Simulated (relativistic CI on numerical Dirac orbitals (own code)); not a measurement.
Slater and spin-orbit integrals, Cm84+

These numbers are calculated, not measured: Dirac-Coulomb-Breit CI, KLI orbitals optimised for each configuration, QED by a radiative potential, unscaled Slater integrals (own radial code, finite nucleus).

Slater integrals F^k, G^k are unscaled and averaged over j, outside the closed core [Ne]; ζ comes from projecting the Hamiltonian with its Breit term on Σ l·s of the shell.

- 3s3p: G^1(3s,3p) = 955490, ζ(3p) = 7.1351e+06 cm⁻¹; <r>(3s) = 0.1283, <r^2>(3s) = 0.01894, <r>(3p) = 0.1293, <r^2>(3p) = 0.01951 (bohr units).
- 3p²: F^2(3p,3p) = 738130, ζ(3p) = 7.1361e+06 cm⁻¹; <r>(3p) = 0.1293, <r^2>(3p) = 0.01953 (bohr units).
- 3s3d: G^2(3s,3d) = 631000, ζ(3d) = 887630 cm⁻¹; <r>(3s) = 0.1283, <r^2>(3s) = 0.01895, <r>(3d) = 0.1165, <r^2>(3d) = 0.01564 (bohr units).

Averages of the first 10 configurations, taken without configuration mixing, which lowers the lowest level and can move excited configurations by several eV; other configurations of the list can lie among them:

| Configuration | Parity | States | Average energy above the lowest level (eV) |
| --- | --- | --- | --- |
| 3s² | even | 1 | 4.5 |
| 3s3p | odd | 12 | 1122.3 |
| 3p² | even | 15 | 2273.5 |
| 3s3d | even | 20 | 2013.4 |
| 3d² | even | 45 | 4039.4 |
| 3p3d | odd | 60 | 3150.1 |
| 3p4s | odd | 12 | 7320.5 |
| 3d4s | even | 20 | 8194.9 |
| 3s4s | even | 4 | 6178.4 |
| 3s4p | odd | 12 | 6646.0 |

Time and hardware: the calculation behind this took 0.69 s of wall time on one thread (processor not recorded).
